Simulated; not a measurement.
Reactions of FGaH2Se (`[F][GaH][SeH]`).

Computed with an electronic-structure code on PBE0-D4/def2-TZVP structures; ΔE is electronic, products minus reactants. CCSD(T)/CBS adds triple-zeta CCSD(T) − MP2 to the extrapolated MP2 energy (def2 sets, frozen cores). This one scheme is used for every species. DFT in def2-TZVPP. For Ga, Se outer-core shells are correlated without core-valence functions, which leaves a few kJ/mol of doubt a bond. Scalar relativity is left out up to krypton. One conformer a species, not always the lowest. Close contacts that the SMILES don't draw, and that count in the energies: Se···Al 2.75 Å in `[AlH2][BH]C[SeH]`.

| reaction | HF/CBS(def2) (kcal/mol) | PBE-D4 (kcal/mol) |
| --- | --- | --- |
| `[F][GaH][SeH]` + `CO[CH2][AlH][OH]` → `C[O][GaH][SeH]` + `[OH][AlH][CH2]F` | 10.0 | 11.4 |
| `[F][GaH][SeH]` + `CC(=N)CF` → `F[CH2][GaH][F]` + `CC(=N)[SeH]` | 40.3 | 31.4 |
| `[F][GaH][SeH]` + `CSC` → `CSC[SeH]` + `[F][GaH2]` | 39.7 | 35.0 |
| `[F][GaH][SeH]` + `BN=C` → `C=NB[SeH]` + `[F][GaH2]` | 13.6 | 12.3 |
| `[F][GaH][SeH]` + `O[SiH2][SiH2]CF` → `O[SiH2][SiH2][SeH]` + `F[CH2][GaH][F]` | 13.8 | 9.2 |
| `[F][GaH][SeH]` + `[SiH3]C[CH2][GaH2]` → `[F][GaH][GaH2]` + `[SiH3]CC[SeH]` | 19.2 | 21.4 |
| `[F][GaH][SeH]` + `CC1=C(N)S1` → `[CH3][Ga]([F])[SeH]` + `NC1=CS1` | -2.7 | -3.5 |
| `[F][GaH][SeH]` + `C[BH][AlH2]` → `[AlH2][BH]C[SeH]` + `[F][GaH2]` | 37.3 | 29.7 |
| `[F][GaH][SeH]` + H₂ → `[F][GaH2]` + H₂Se | 17.2 | 21.9 |
| `[F][GaH][SeH]` + `CC[SiH2]C#N` → `N#[C][GaH][F]` + `CC[SiH2][SeH]` | 12.7 | 12.7 |

Task: Give the CCSD(T)/CBS values in the same order. (Estimate.)

Result: The calculation gave: 10.5, 34.5, 36.4, 12.8, 9.8, 23.6, -5.6, 31.2, 22.1, 11.8 kcal/mol.

Largest T1 diagnostic: 0.016, for `BN=C`.

Wall-clock times of runs on species here (2 to 13 atoms): PBE-D4/def2-TZVPP single point (27 runs), 0.1 to 5.5 s each on 2 to 4 threads; CCSD(T)/def2-TZVPP single point (27 runs), 0.1 s to 4.9 min each on 2 to 4 threads, plus one NVIDIA H100 GPU for 2 of the runs. They ran on various AMD EPYC, Arm Neoverse and Intel Xeon processors (where recorded). Some hosts and some GPUs were shared, and the program was a development build.
